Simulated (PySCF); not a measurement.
The aim was a calculation of ClK, charge +1, doublet, geometry from GFN2-xTB (such geometries of metal compounds can be far from the true shape) (a state made from the parent by changing its charge; the spin is typed, not shown lowest) with CASSCF(7,8)/6-31G* run with PySCF.

Here is a job for PySCF.
```python
from pyscf import gto, scf, mcscf
import numpy

mol = gto.M(
    atom='''
K    -0.00000000   -0.00000000   -1.52940830
Cl    0.00000000    0.00000000    1.70933869
''',
    basis='6-31g*',
    charge=1,
    spin=1,
    verbose=4,
)

mf = scf.ROHF(mol)
mf.kernel()
mc = mcscf.CASSCF(mf, 8, 8)
mc.fix_spin_(ss=0.75)
mc.kernel()
occ = numpy.linalg.eigvalsh(mc.fcisolver.make_rdm1(mc.ci, mc.ncas, mc.nelecas))[::-1]
ss = mc.fcisolver.spin_square(mc.ci, mc.ncas, mc.nelecas)[0]
print('natural occupations', occ.round(4), ' <S^2>', round(ss, 4))
```

What the program printed (banner, timings and long lists left out):

```
ecp = {}

******** <class 'pyscf.scf.rohf.ROHF'> ********
method = ROHF
initial guess = minao
damping factor = 0
level_shift factor = 0
DIIS = <class 'pyscf.scf.diis.CDIIS'>
diis_start_cycle = 1
diis_space = 8
diis_damp = 0
SCF conv_tol = 1e-09
SCF conv_tol_grad = None
SCF max_cycles = 50
direct_scf = True
direct_scf_tol = 1e-13
num. doubly occ = 17  num. singly occ = 1
Set gradient conv threshold to 3.16228e-05
init E= -1058.33036539421
  HOMO = -0.446604270616442  LUMO = -0.0516529444453924  gap/eV = 10.74717
cycle= 1 E= -1058.41353336948  delta_E= -0.0832  |g|= 0.0943  |ddm|= 0.854
  HOMO = -0.482460222164135  LUMO = -0.13859667418993  gap/eV = 9.35700
cycle= 2 E= -1058.41802670805  delta_E= -0.00449  |g|= 0.0255  |ddm|= 0.146
  HOMO = -0.458198196056634  LUMO = -0.137147231639104  gap/eV = 8.73624
cycle= 3 E= -1058.41823836774  delta_E= -0.000212  |g|= 0.00392  |ddm|= 0.0315
  HOMO = -0.459015422272145  LUMO = -0.136783801442073  gap/eV = 8.76837
cycle= 4 E= -1058.41824954144  delta_E= -1.12e-05  |g|= 0.000758  |ddm|= 0.00892
  HOMO = -0.458992945740088  LUMO = -0.136756962270344  gap/eV = 8.76849
cycle= 5 E= -1058.4182499939  delta_E= -4.52e-07  |g|= 0.000237  |ddm|= 0.00211
  HOMO = -0.459018789775785  LUMO = -0.136750094020943  gap/eV = 8.76938
cycle= 6 E= -1058.41825007759  delta_E= -8.37e-08  |g|= 3.84e-05  |ddm|= 0.000654
  HOMO = -0.459024098611198  LUMO = -0.136747814974218  gap/eV = 8.76958
cycle= 7 E= -1058.41825007913  delta_E= -1.54e-09  |g|= 7.32e-06  |ddm|= 0.000105
  HOMO = -0.459023568092218  LUMO = -0.136747606936959  gap/eV = 8.76958
cycle= 8 E= -1058.41825007919  delta_E= -5.73e-11  |g|= 1.45e-06  |ddm|= 2.29e-05
  HOMO = -0.459024138740878  LUMO = -0.136747517116033  gap/eV = 8.76959
Extra cycle  E= -1058.41825007919  delta_E= -2.5e-12  |g|= 4.93e-07  |ddm|= 5.41e-06
converged SCF energy = -1058.41825007919
Traceback (most recent call last):
  File "input.py", line 19, in <module>
  File "site-packages/pyscf/mcscf/mc1step.py", line 870, in kernel
  File "site-packages/pyscf/mcscf/casci.py", line 875, in check_sanity
  File "site-packages/pyscf/mcscf/casci.py", line 825, in ncore
AssertionError
```

Question: Diagnose this run.

Answer: The active electrons leave an odd number for the core. The run stops with an error: `AssertionError`. Mend: 7 active electrons.
```diff
 mf.kernel()
-mc = mcscf.CASSCF(mf, 8, 8)
+mc = mcscf.CASSCF(mf, 8, 7)
 mc.fix_spin_(ss=0.75)
```
The mended run converges to -1058.48172 Eh.
